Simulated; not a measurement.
Reactions of `C=[C]([AlH2])[SiH2]S`.

Isolated molecules relaxed with PBE0-D4/def2-TZVP; ΔE leaves out vibrations. CBS: MP2 limit from def2 TZ/QZ plus the TZ coupled-cluster correction, frozen cores. This one scheme is used for every species. For Ge outer-core shells are correlated without core-valence functions, which leaves a few kJ/mol of doubt a bond. Scalar relativity is left out up to krypton. Each species was taken in one conformer, which may not be the lowest. Close contacts that the SMILES don't draw, and that count in the energies: S···Al 2.57 Å in `C=[C]([AlH2])[SiH2]S`.

(1) Order these by ΔE at CCSD(T)/CBS, lowest first. (Estimate.)
A. `C=[C]([AlH2])[SiH2]S` + `N[SiH2][GeH3]` → `[AlH2][NH][SiH2][GeH3]` + `C=C[SiH2]S`
B. `C=[C]([AlH2])[SiH2]S` + `OP[SiH3]` → `O[P]([AlH2])[SiH3]` + `C=C[SiH2]S`
C. `C=[C]([AlH2])[SiH2]S` + CH₃NH₂ → `NC[SiH2]S` + `C=[CH][AlH2]`
D. `C=[C]([AlH2])[SiH2]S` + `CCN` → `CC[NH][AlH2]` + `C=C[SiH2]S`
E. `C=[C]([AlH2])[SiH2]S` + `OCS` → `OCS[SiH2]S` + `C=[CH][AlH2]`
F. `C=[C]([AlH2])[SiH2]S` + H₂O → `C=[C](O)[AlH2]` + `[SiH3]S`

Largest T1 diagnostic: 0.014, for `O[P]([AlH2])[SiH3]`.

Results:

(1) A (-79.9 kJ/mol), D (-69.2 kJ/mol), E (-46.1 kJ/mol), B (-13.2 kJ/mol), C (+38.6 kJ/mol), F (+101.0 kJ/mol).

Wall times of runs on species here (3 to 12 atoms): PBE0-D4/def2-TZVP relaxation (16 runs), 0.8 to 71 s each; PBE0-D4/def2-TZVP vibrational analysis (14 runs), 0.8 s to 3.7 min each. They ran on 2 to 4 threads of various Arm Neoverse and Intel Xeon processors (where recorded). Some hosts were shared, and the program was a development build.
